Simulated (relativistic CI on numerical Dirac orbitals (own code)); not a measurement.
Electric-dipole transitions in Cn⁷⁰⁺

These numbers are calculated, not measured: Dirac-Coulomb-Breit CI, separate exchange-only KLI orbitals for each configuration, model QED (radiative potential, 1s self-energy scaled to tabulated hydrogen-like ionisation energies up to Z = 110 and extrapolated), unscaled Slater integrals (own radial code, finite nucleus).

Configuration list (outside the closed core [Ar] 3d10): 4s2.4p6.4d6, 4s2.4p6.4d5.4f, 4s2.4p5.4d7, 4s2.4p4.4d8, 4s.4p6.4d7, 4s.4p6.4d6.4f, 4s2.4p6.4d5.5s, 4p6.4d8, 4s.4p5.4d8, 4s2.4p6.4d4.5s2, 4s2.4p6.4d5.5d, 4s2.4p4.4d7.5s, 4s2.4p6.4d5.6s, 4s.4p6.4d6.5s, 4s.4p6.4d5.5s2, 4p6.4d7.5s. Levels of other configurations are missing.

| λ vac (nm) | Lower | Upper | A (s⁻¹) | E lower (10³ cm⁻¹) | E upper (10³ cm⁻¹) |
| --- | --- | --- | --- | --- | --- |
| 2.0653 | 4s2.4p6.4d6 3P_2 [2] | 4s2.4p6.4d5.4f 3D°_1 [145] | 2.87e+12 | 44.8 | 4886.7 |
| 2.0866 | 4s2.4p6.4d6 3P_2 [2] | 4s2.4p6.4d5.4f 3P°_1 [139] | 3.47e+12 | 44.8 | 4837.3 |
| 2.0876 | 4s2.4p6.4d6 3F_4 [1] | 4s2.4p6.4d5.4f 1F°_3 [134] | 7.75e+11 | 0.0 | 4790.3 |
| 2.0992 | 4s2.4p6.4d6 3F_4 [1] | 4s2.4p6.4d5.4f 3D°_3 [128] | 1.14e+13 | 0.0 | 4763.8 |
| 2.1073 | 4s2.4p6.4d6 3P_2 [2] | 4s2.4p6.4d5.4f 1F°_3 [134] | 9.84e+11 | 44.8 | 4790.3 |
| 2.1114 | 4s2.4p6.4d6 3P_2 [2] | 4s2.4p6.4d5.4f 3D°_1 [132] | 7.70e+12 | 44.8 | 4781.0 |
| 2.1158 | 4s2.4p6.4d6 3P_0 [3] | 4s2.4p6.4d5.4f 3D°_1 [145] | 1.20e+13 | 160.4 | 4886.7 |
| 2.1168 | 4s2.4p6.4d6 3F_4 [1] | 4s2.4p6.4d5.4f 3F°_4 [122] | 1.52e+13 | 0.0 | 4724.1 |
| 2.1191 | 4s2.4p6.4d6 3P_2 [2] | 4s2.4p6.4d5.4f 3D°_3 [128] | 3.48e+12 | 44.8 | 4763.8 |
| 2.1224 | 4s2.4p6.4d6 3F_4 [1] | 4s2.4p6.4d5.4f 3D°_3 [118] | 1.63e+12 | 0.0 | 4711.6 |
| 2.1270 | 4s2.4p6.4d6 3P_2 [2] | 4s2.4p6.4d5.4f 3D°_1 [126] | 2.13e+12 | 44.8 | 4746.3 |
| 2.1293 | 4s2.4p6.4d6 3P_2 [2] | 4s2.4p6.4d5.4f 3F°_3 [125] | 1.09e+12 | 44.8 | 4741.3 |
| 2.1334 | 4s2.4p6.4d6 3F_4 [1] | 4s2.4p6.4d5.4f 3D°_3 [114] | 1.81e+12 | 0.0 | 4687.4 |
| 2.1343 | 4s2.4p6.4d6 3P_2 [2] | 4s2.4p6.4d5.4f 3P°_2 [123] | 1.19e+13 | 44.8 | 4730.2 |
| 2.1428 | 4s2.4p6.4d6 3P_2 [2] | 4s2.4p6.4d5.4f 3D°_3 [118] | 5.29e+12 | 44.8 | 4711.6 |
| 2.1540 | 4s2.4p6.4d6 3P_2 [2] | 4s2.4p6.4d5.4f 3D°_3 [114] | 2.27e+12 | 44.8 | 4687.4 |
| 2.1560 | 4s2.4p6.4d6 3F_4 [1] | 4s2.4p6.4d5.4f 3G°_5 [103] | 1.09e+13 | 0.0 | 4638.1 |
| 2.4679 | 4s2.4p6.4d6 3G_5 [7] | 4s2.4p5.4d7 3F°_4 [181] | 1.11e+12 | 1262.8 | 5314.9 |
| 2.4731 | 4s2.4p6.4d6 3H_6 [8] | 4s2.4p5.4d7 3G°_5 [180] | 1.25e+12 | 1266.3 | 5309.9 |
| 2.4924 | 4s2.4p6.4d6 3F_4 [1] | 4s2.4p5.4d7 3D°_3 [54] | 7.42e+11 | 0.0 | 4012.1 |
| 2.5065 | 4s2.4p6.4d6 3F_4 [1] | 4s2.4p5.4d7 3F°_4 [52] | 4.39e+11 | 0.0 | 3989.6 |
| 2.5175 | 4s2.4p6.4d6 5D_3 [4] | 4s2.4p5.4d7 3D°_2 [168] | 8.09e+11 | 1210.0 | 5182.2 |
| 2.5192 | 4s2.4p6.4d6 3H_6 [8] | 4s2.4p5.4d7 3H°_6 [174] | 1.07e+12 | 1266.3 | 5235.8 |
| 2.5217 | 4s2.4p6.4d6 5D_3 [4] | 4s2.4p5.4d7 5D°_3 [166] | 9.01e+11 | 1210.0 | 5175.5 |
| 2.5253 | 4s2.4p6.4d6 3F_4 [1] | 4s2.4p5.4d7 3F°_4 [51] | 3.51e+11 | 0.0 | 3959.9 |
| 2.5319 | 4s2.4p6.4d6 3P_2 [2] | 4s2.4p5.4d7 3P°_2 [53] | 5.28e+11 | 44.8 | 3994.4 |
| 2.5322 | 4s2.4p6.4d6 3G_5 [7] | 4s2.4p5.4d7 3H°_5 [170] | 9.76e+11 | 1262.8 | 5211.9 |
| 2.5374 | 4s2.4p6.4d6 5D_4 [5] | 4s2.4p5.4d7 5D°_4 [164] | 7.70e+11 | 1212.6 | 5153.6 |
| 2.5570 | 4s2.4p6.4d6 5D_1 [6] | 4s2.4p5.4d7 3D°_2 [162] | 7.32e+11 | 1236.8 | 5147.6 |
| 2.5852 | 4s2.4p6.4d6 3F_4 [1] | 4s2.4p5.4d7 3G°_5 [48] | 5.20e+11 | 0.0 | 3868.2 |
| 2.7502 | 4s2.4p6.4d6 5D_3 [4] | 4s2.4p6.4d5.4f 3F°_4 [140] | 7.34e+11 | 1210.0 | 4846.1 |
| 2.7646 | 4s2.4p6.4d6 5D_4 [5] | 4s2.4p6.4d5.4f 3G°_5 [138] | 1.44e+12 | 1212.6 | 4829.7 |
| 2.7816 | 4s2.4p6.4d6 3G_5 [7] | 4s2.4p6.4d5.4f 3H°_6 [142] | 1.41e+12 | 1262.8 | 4857.8 |
| 2.7909 | 4s2.4p6.4d6 5D_3 [4] | 4s2.4p6.4d5.4f 3F°_4 [135] | 4.75e+11 | 1210.0 | 4793.0 |
| 2.8013 | 4s2.4p6.4d6 5D_3 [4] | 4s2.4p6.4d5.4f 3F°_4 [131] | 4.22e+11 | 1210.0 | 4779.8 |
| 2.8073 | 4s2.4p6.4d6 3H_6 [8] | 4s2.4p6.4d5.4f 3I°_7 [137] | 1.46e+12 | 1266.3 | 4828.4 |
| 2.8084 | 4s2.4p6.4d6 3P_1 [12] | 4s2.4p6.4d5.4f 3D°_2 [154] | 8.95e+11 | 1393.1 | 4953.8 |
| 2.8108 | 4s2.4p6.4d6 3F_3 [14] | 4s2.4p6.4d5.4f 3G°_4 [156] | 6.12e+11 | 1400.9 | 4958.7 |
| 2.8146 | 4s2.4p6.4d6 1D_2 [15] | 4s2.4p6.4d5.4f 3F°_3 [155] | 7.66e+11 | 1403.8 | 4956.6 |
| 2.8250 | 4s2.4p6.4d6 1G_4 [13] | 4s2.4p6.4d5.4f 3H°_5 [150] | 9.71e+11 | 1395.8 | 4935.7 |
| 2.8292 | 4s2.4p6.4d6 3D_3 [10] | 4s2.4p6.4d5.4f 3F°_4 [140] | 4.40e+11 | 1311.5 | 4846.1 |
| 2.8398 | 4s2.4p6.4d6 3F_4 [1] | 4s2.4p6.4d5.4f 3G°_5 [39] | 8.61e+11 | 0.0 | 3521.4 |
| 2.8624 | 4s2.4p6.4d6 3P_2 [2] | 4s2.4p6.4d5.4f 3F°_3 [40] | 5.63e+11 | 44.8 | 3538.4 |
| 2.8872 | 4s2.4p6.4d6 5D_4 [5] | 4s2.4p6.4d5.4f 3F°_4 [112] | 3.62e+11 | 1212.6 | 4676.2 |
| 2.8964 | 4s2.4p6.4d6 3H_6 [8] | 4s2.4p6.4d5.4f 3H°_6 [119] | 2.80e+11 | 1266.3 | 4718.8 |

Terms are leading LS components. Brackets give the number of a level in order of energy, since labels repeat. The list gives strong lines, with weight on those to low levels, without lines whose two gauges differ by over a factor of 2.5, among the lowest 200 of 2774 levels, so that lines to higher ones, which can be the strongest, are missing. Levels whose partners in the same complex of configurations lie outside the list can be far off, and so can their lines. Rates are taken at the computed energies, electric ones in the length gauge.

At this charge energies of transitions that change n are usually good to better than 1 %, and those within a shell (Δn = 0) to a few per cent.

LS names give the leading component of a level, which can be under half, so a name can repeat, a term be missing and a line seem to break the LS rules.

Timing: the calculation behind this took 1.3 s of wall time on one thread (processor not recorded).
